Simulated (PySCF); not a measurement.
A PySCF script (with the pyscf-properties extension) for the NMR shieldings of SMILES C=CC/C(Br)=[C](\[SiH3])[GeH3], C5H11BrGeSi, on a GFN2-xTB geometry:

```python
import basis_set_exchange as bse
import numpy as np
from pyscf import gto, dft
from pyscf.prop import nmr

atoms = """
C    -2.796550   -0.066726   -1.163851
C    -2.113341    0.828108   -0.477689
C    -1.348277    0.521682    0.776923
C     0.107770    0.788130    0.565574
Br    0.519028    2.679744    0.489527
C     1.089239   -0.083254    0.397849
Si    0.780365   -1.948646    0.431828
Ge    2.900281    0.604447    0.089680
H    -2.863739   -1.095506   -0.849221
H    -3.327901    0.192869   -2.063227
H    -2.058824    1.857265   -0.808084
H    -1.488314   -0.523888    1.058374
H    -1.717764    1.160865    1.585260
H    -0.174475   -2.298388   -0.622752
H     2.059375   -2.619197    0.201350
H     0.251726   -2.313672    1.750844
H     2.962252    1.407434   -1.170451
H     3.356049    1.462764    1.225914
H     3.853296   -0.544780   -0.037043
"""
names = dict.fromkeys(["C", "Br", "Si", "Ge", "H"], "pcSseg-1")
basis = {el: gto.basis.parse(bse.get_basis(n, elements=[el], fmt="nwchem")) for el, n in names.items()}
mol = gto.M(atom=atoms, basis=basis, charge=0, verbose=0)
mf = dft.RKS(mol, xc="PBE0")
mf.grids.level = 2
mf.grids.alignment = dft.numint.BLKSIZE   # the property module wants whole blocks of grid points
mf.conv_tol = 1e-9
mf.kernel()

calc = nmr.RKS(mf)   # GIAO
C = mf.mo_coeff
Co = C[:, mf.mo_occ > 0]
resp = mf.gen_response(singlet=True, hermi=2)
def vind(x):   # induced exchange potential for any number of trial vectors
    d = np.einsum("pi,xij,qj->xpq", C, 2 * x.reshape(-1, C.shape[1], Co.shape[1]), Co, optimize=True)
    return np.einsum("xpq,pi,qj->xij", resp(d - d.transpose(0, 2, 1)), C, Co, optimize=True).ravel()
mo1, _ = nmr.rhf.solve_mo1(calc, with_cphf=vind)
sigma = calc.kernel(mo1)
for i, s in enumerate(sigma):   # ppm
    w = np.linalg.eigvalsh((s + s.T) / 2)
    print("%2d %-2s iso %8.1f  s11 %8.1f  s22 %8.1f  s33 %8.1f" % (i, mol.atom_pure_symbol(i), w.mean(), *w))
```

Problem. Give the expected output.

Solution. 
```
 0 C  iso     63.2  s11    -46.6  s22     78.5  s33    157.7
 1 C  iso     44.2  s11    -76.9  s22     52.4  s33    157.3
 2 C  iso    131.7  s11    120.2  s22    124.2  s33    150.7
 3 C  iso     15.2  s11   -100.4  s22     71.4  s33     74.7
 4 Br iso   1780.3  s11   1227.5  s22   1438.9  s33   2674.6
 5 C  iso     53.9  s11    -27.7  s22     41.0  s33    148.5
 6 Si iso    429.2  s11    392.3  s22    431.5  s33    463.9
 7 Ge iso   1555.2  s11   1461.6  s22   1526.4  s33   1677.7
 8 H  iso     26.3  s11     22.6  s22     25.7  s33     30.5
 9 H  iso     26.3  s11     23.4  s22     25.0  s33     30.3
10 H  iso     25.2  s11     21.3  s22     23.3  s33     30.9
11 H  iso     28.5  s11     25.2  s22     29.1  s33     31.2
12 H  iso     28.3  s11     24.5  s22     28.3  s33     32.0
13 H  iso     27.2  s11     22.9  s22     26.9  s33     31.8
14 H  iso     27.5  s11     22.8  s22     27.4  s33     32.2
15 H  iso     27.2  s11     23.8  s22     25.7  s33     32.2
16 H  iso     27.5  s11     20.2  s22     24.3  s33     37.9
17 H  iso     27.4  s11     20.0  s22     24.3  s33     37.8
18 H  iso     27.8  s11     20.4  s22     23.3  s33     39.8
```

These numbers come from an equivalent density-fitted implementation of the same equations, which agrees with the script to about 0.01 ppm for H and up to a few tenths of a ppm for heavy atoms, so last digits may differ.

Relativistic effects, spin–orbit coupling among them, are left out; they matter for Br, Ge and for the light atoms bonded to it.

Size and cost of the density-fitted run: 246 basis functions, 63 s wall time on 1 thread of an Arm Neoverse V2, shared host; peak memory 1.2 GiB.
